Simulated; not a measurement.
## C3H2F4 ((1e)-1,3,3,3-tetrafluoro-1-propene): the energy, rung by rung

The species is C3H2F4 (9 atoms), meant as a singlet with charge 0. SMILES: `F/C=C/C(F)(F)F`. Geometry: optimised at PBE0/def2-SVP.

```xyz
9

F     0.5955   -2.0636    1.4165
C     0.5534   -1.1627    0.4541
C    -0.2486   -0.1051    0.5124
C    -0.2914    0.9084   -0.5773
F    -1.5170    1.0035   -1.1026
F     0.0306    2.1233   -0.1220
F     0.5517    0.6156   -1.5736
H     1.2349   -1.3799   -0.3737
H    -0.9092    0.0605    1.3662
```

Quantity: the dissociation energy of the H9–C3 bond into doublet H and doublet C3HF4 (shapes relaxed at PBE0/def2-SVP, no zero-point term), in eV. The values are calculated.

```tsv
level	kind	program	value (eV)	CPU time (all runs)
HF/def2-SVP	Hartree–Fock	unnamed code	4.18	3.2 s
SVWN5/def2-SVP	LDA	unnamed code	5.70	4.3 s
PBE/def2-SVP	GGA	unnamed code	5.14	7.6 s
r2SCAN/def2-SVP	meta-GGA	unnamed code	5.12	18 s
B3LYP/def2-SVP	global hybrid	unnamed code	5.25	9.6 s
PBE0-D4/def2-SVP	global hybrid	unnamed code	5.21	10 s
wB97M-V/def2-SVP	range-separated hybrid	unnamed code	5.42	41 s
B2PLYP/def2-SVP	double hybrid	unnamed code	5.26	14 s
```

The values span 4.18 to 5.70 eV. Spin contamination of the reference (⟨S²⟩ at least 0.1 too high) touches HF/def2-SVP. Hartree–Fock misses the correlation of the electron pair that is broken and comes out low. Measured bond enthalpies also hold zero-point and thermal terms, a few tenths of an eV less. Times are those of the runs behind each value, whatever else they computed, on shared processors of several kinds: orders of magnitude only.

Hardware for the timed runs behind this: one thread of Arm Neoverse V1. The hosts were shared with other jobs. The program was a development build.
